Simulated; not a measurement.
Born–Oppenheimer molecular dynamics of C2H2ClIOSi (8 atoms, charge 0, multiplicity 1). It starts at the highest image of a converged band, a first-order saddle point between two minima.

Method: RKS revPBE-D4/def2-SVP.

```yaml
ensemble: NVE (velocity Verlet)
time_step: 0.5 fs
steps_asked: 200
starting_velocities_drawn_for: 100 K
seed: 5773
```

Frames 5 fs apart, positions in Å.

Velocities at 10.0 fs (Å/ps):

```
Cl -1.92 -0.49 -0.36
C 1.98 -1.18 -2.10
C 0.63 -0.34 1.65
I -0.04 -0.05 0.04
O 1.45 0.55 2.06
Si 0.28 0.65 -0.05
H 7.19 -2.53 -3.07
H 3.40 16.93 -15.21
```

```xyz
8
Properties=species:S:1:pos:R:3 time_fs=10.0 energy_less_start_eV=0.025 T=68
Cl -2.191 -1.383 -0.485
C -0.654 -0.666 -0.142
C -0.073 0.415 -0.764
I -0.816 1.587 -2.373
O 1.119 0.825 -0.122
Si 0.466 -0.438 1.380
H 1.494 -1.582 1.426
H 0.865 1.212 0.975
8
Properties=species:S:1:pos:R:3 time_fs=15.0 energy_less_start_eV=-0.129 T=267
Cl -2.198 -1.384 -0.487
C -0.643 -0.667 -0.150
C -0.070 0.414 -0.761
I -0.816 1.587 -2.372
O 1.122 0.827 -0.112
Si 0.468 -0.439 1.384
H 1.508 -1.575 1.392
H 0.885 1.328 0.822
8
Properties=species:S:1:pos:R:3 time_fs=20.0 energy_less_start_eV=-0.417 T=638
Cl -2.201 -1.384 -0.489
C -0.635 -0.662 -0.156
C -0.073 0.413 -0.773
I -0.816 1.586 -2.372
O 1.120 0.827 -0.101
Si 0.469 -0.448 1.398
H 1.506 -1.558 1.295
H 0.905 1.552 0.528
8
Properties=species:S:1:pos:R:3 time_fs=25.0 energy_less_start_eV=-0.544 T=801
Cl -2.196 -1.381 -0.490
C -0.634 -0.653 -0.159
C -0.087 0.409 -0.800
I -0.815 1.586 -2.371
O 1.115 0.827 -0.093
Si 0.468 -0.462 1.423
H 1.526 -1.564 1.125
H 0.935 1.819 0.177
8
Properties=species:S:1:pos:R:3 time_fs=30.0 energy_less_start_eV=-0.500 T=745
Cl -2.185 -1.375 -0.491
C -0.645 -0.639 -0.158
C -0.102 0.398 -0.828
I -0.815 1.586 -2.370
O 1.097 0.843 -0.088
Si 0.468 -0.480 1.453
H 1.523 -1.532 0.934
H 1.074 1.799 -0.244
8
Properties=species:S:1:pos:R:3 time_fs=35.0 energy_less_start_eV=-0.394 T=608
Cl -2.170 -1.369 -0.493
C -0.665 -0.623 -0.150
C -0.105 0.381 -0.841
I -0.815 1.587 -2.370
O 1.066 0.860 -0.106
Si 0.469 -0.502 1.483
H 1.485 -1.435 0.797
H 1.280 1.769 -0.500
8
Properties=species:S:1:pos:R:3 time_fs=40.0 energy_less_start_eV=-0.418 T=638
Cl -2.155 -1.364 -0.495
C -0.687 -0.606 -0.129
C -0.094 0.370 -0.837
I -0.814 1.588 -2.372
O 1.023 0.882 -0.146
Si 0.470 -0.526 1.508
H 1.491 -1.361 0.735
H 1.516 1.597 -0.585
8
Properties=species:S:1:pos:R:3 time_fs=45.0 energy_less_start_eV=-0.403 T=619
Cl -2.143 -1.361 -0.498
C -0.697 -0.587 -0.094
C -0.080 0.370 -0.829
I -0.815 1.590 -2.374
O 0.980 0.904 -0.184
Si 0.468 -0.551 1.528
H 1.566 -1.350 0.754
H 1.697 1.395 -0.659
8
Properties=species:S:1:pos:R:3 time_fs=50.0 energy_less_start_eV=-0.503 T=748
Cl -2.135 -1.359 -0.501
C -0.687 -0.565 -0.053
C -0.086 0.370 -0.830
I -0.815 1.591 -2.378
O 0.958 0.940 -0.201
Si 0.467 -0.579 1.541
H 1.635 -1.356 0.861
H 1.779 1.049 -0.775
8
Properties=species:S:1:pos:R:3 time_fs=55.0 energy_less_start_eV=-0.458 T=689
Cl -2.129 -1.357 -0.503
C -0.671 -0.550 -0.020
C -0.115 0.368 -0.834
I -0.817 1.593 -2.382
O 0.969 0.985 -0.203
Si 0.466 -0.606 1.550
H 1.675 -1.371 0.989
H 1.717 0.696 -0.795
8
Properties=species:S:1:pos:R:3 time_fs=60.0 energy_less_start_eV=-0.285 T=467
Cl -2.124 -1.356 -0.501
C -0.662 -0.554 -0.005
C -0.152 0.383 -0.825
I -0.819 1.594 -2.388
O 1.001 1.025 -0.207
Si 0.464 -0.629 1.560
H 1.704 -1.418 1.050
H 1.668 0.417 -0.658
8
Properties=species:S:1:pos:R:3 time_fs=65.0 energy_less_start_eV=-0.366 T=571
Cl -2.119 -1.357 -0.497
C -0.664 -0.572 -0.014
C -0.179 0.428 -0.795
I -0.822 1.595 -2.395
O 1.038 1.036 -0.216
Si 0.461 -0.647 1.573
H 1.688 -1.469 1.024
H 1.714 0.360 -0.419
```

Of the whole run (100 fs, mean temperature of the second half 521 K): The conserved energy stayed within 0.11 meV per atom of its start (net change 0.037 meV per atom), so the integration is sound. The system heated up, since it started high on the potential surface and ran downhill. A run of 0.1 ps of so small a system gives no equilibrium averages. The orbitals stay closed-shell, which can raise the energy where a bond breaks towards radicals; this wasn't checked here.

Run time: 15 min on 2 threads of Arm Neoverse N1 (shared host), peak memory 0.18 GiB.
